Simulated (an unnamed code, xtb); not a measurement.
One start, two levels: C3H10Al2 (intended: SMILES C[CH2][AlH][CH2][AlH2]), force-field geometry of the drawing.

```xyz
15

C     -0.0027    -1.6894     2.1681
C     -0.5240    -1.3541     0.7779
Al    -0.1717     0.5576     0.3095
C      0.9433     0.9957    -1.2787
Al    -0.1420     2.0475    -2.5742
H      1.0951    -1.5265     2.2180
H     -0.2138    -2.7554     2.3958
H     -0.5048    -1.0573     2.9312
H     -1.6189    -1.5335     0.7364
H     -0.0239    -2.0004     0.0261
H     -0.7936     1.7279     1.1990
H      1.8237     1.5911    -0.9608
H      1.2849     0.0564    -1.7598
H      0.5100     2.5324    -3.9486
H     -1.6617     2.4081    -2.2400
```
Charge 0, spin multiplicity 1.

With GFN2-xTB as run in xtb the first stationary point (minimum) lies 31.38 kJ/mol below the start; it rearranges (formed Al3–Al5); point group C1.

### Question
What does PBE0/def2-TZVP, restricted in the unnamed code give from the same start?

### Answer
A different structure: the first stationary point (minimum) lies 23.67 kJ/mol below the start; the intended bonds are there; point group C1.
Bond lengths (Å): C1–C2 1.528, C1–H6 1.093, C1–H7 1.094, C1–H8 1.093, C2–Al3 1.963, C2–H9 1.099, C2–H10 1.099, Al3–C4 1.946, Al3–H11 1.595, C4–Al5 1.933, C4–H12 1.098, C4–H13 1.098, Al5–H14 1.591, Al5–H15 1.590; angles (°): C2–C1–H6 111.7, C2–C1–H7 112.3, C2–C1–H8 111.7, H6–C1–H7 107.2, H6–C1–H8 106.6, H7–C1–H8 107.1, C1–C2–Al3 116.6, C1–C2–H9 110.3, C1–C2–H10 110.1, Al3–C2–H9 107.7, Al3–C2–H10 107.4, H9–C2–H10 104.0, C2–Al3–C4 120.8, C2–Al3–H11 120.4 (the first ones only). PBE0: Another start of this set ends 0.76 kJ/mol lower at this level (same bonds; that end against this one: another conformation, C–Al–C–C torsions 3° against 175°; C1). Bonds are judged by distance (1.2 times the sum of covalent radii, 1.32 for bridging hydrogen, 1.5 where pieces are held stiffly; atoms across a flat four-ring of two O, N, S or halogen bridges, and doubly bridged s-block atoms, are not joined).
